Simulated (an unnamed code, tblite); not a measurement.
Cost and result up the ladder for Co tetraethynylporphyrin (C₂₈H₁₂CoN₄) (45 atoms). Charge 0, multiplicity 2. Geometry: PBE-D4/def2-SVP.

```xyz
45

C    -3.2271   -5.1796   -0.1562
C    -2.5811   -4.1376   -0.1268
C    -1.8265   -2.9265   -0.0910
C    -0.5231   -2.9583    0.4334
C     0.0833   -4.1651    0.9352
C     1.3377   -3.8208    1.3572
C     1.4781   -2.4087    1.1077
N     0.3337   -1.8756    0.5388
C     2.6492   -1.6967    1.4185
C     3.7457   -2.4006    2.0013
C     4.6864   -3.0083    2.5010
C     2.7808   -0.3187    1.1764
C     3.9780    0.4161    1.4962
C     3.7463    1.7125    1.1269
C     2.4116    1.7496    0.5858
N     1.8149    0.5003    0.6159
C     1.8246    2.9287    0.0956
C     2.5797    4.1394    0.1346
C     3.2290    5.1792    0.1674
C     0.5228    2.9602   -0.4331
C    -0.0822    4.1661   -0.9384
C    -1.3351    3.8208   -1.3647
C    -1.4766    2.4094   -1.1126
N    -0.3336    1.8772   -0.5398
C    -2.6477    1.6971   -1.4229
C    -3.7441    2.3987   -2.0087
C    -4.6876    3.0005   -2.5103
C    -2.7807    0.3199   -1.1765
C    -3.9789   -0.4144   -1.4940
C    -3.7489   -1.7100   -1.1209
C    -2.4137   -1.7475   -0.5811
N    -1.8156   -0.4988   -0.6143
H    -3.7958   -6.0983   -0.1826
H    -0.4105   -5.1420    0.9512
H     2.1171   -4.4484    1.8010
H     5.5146   -3.5442    2.9426
H     4.8716   -0.0275    1.9469
H     4.4042    2.5841    1.2034
H     3.8011    6.0958    0.1964
H     0.4111    5.1433   -0.9536
H    -2.1126    4.4477   -1.8131
H    -5.5193    3.5307   -2.9523
H    -4.8717    0.0296   -1.9459
H    -4.4088   -2.5803   -1.1946
Co   -0.0002    0.0008    0.0002
```

The unnamed code on 2 threads of AMD EPYC 7R13 on a shared host and a share (18 GiB) of an NVIDIA H100 80GB HBM3. Times are rough, summed over both states, and most runs start from the orbitals of an earlier one. PBE0-D4/def2-SVP serves as the yardstick here, not as an exact answer. The other state is a quartet at its own geometry.

The xTB rows come from tblite. B3LYP takes the VWN-RPA correlation. Correlated methods freeze 37 core orbitals; core or outer-core shells of Co are correlated, in sets that lack core-valence functions. Single mean-field runs in def2-SVP are fitted with def2-universal-jkfit.

Run but left out: HF/STO-3G, HF/def2-SVP, LC-ωPBE/def2-SVP, MP2/def2-SVP (doublet: ⟨S²⟩ 1.26 to 6.68, where a pure state has 0.75).

Correlated methods converge slowly with the basis, most of all in double-zeta sets.

xTB has no spin-polarisation term.

| level | functions | wall time | quartet − doublet (eV) | difference from PBE0-D4/def2-SVP (eV) |
| --- | --- | --- | --- | --- |
| GFN2-xTB | 149 | – | 1.62 | 1.56 |
| GFN1-xTB | 161 | – | 1.66 | 1.60 |
| PBE-D4/def2-SVP (with forces) | 539 | 31 s | 0.70 | 0.64 |
| B3LYP-D4/def2-SVP | 539 | 40 s | 0.24 | 0.18 |
| PBE0-D4/def2-SVP | 539 | 40 s | 0.06 | 0.00 |
| RPA@PBE/def2-SVP | 539 | 42 s | 0.04 | -0.02 |
| r2SCAN-D4/def2-SVP | 539 | 46 s | 0.36 | 0.30 |
| BHLYP-D4/def2-SVP (with forces) | 539 | 82 s | -0.38 | -0.44 |
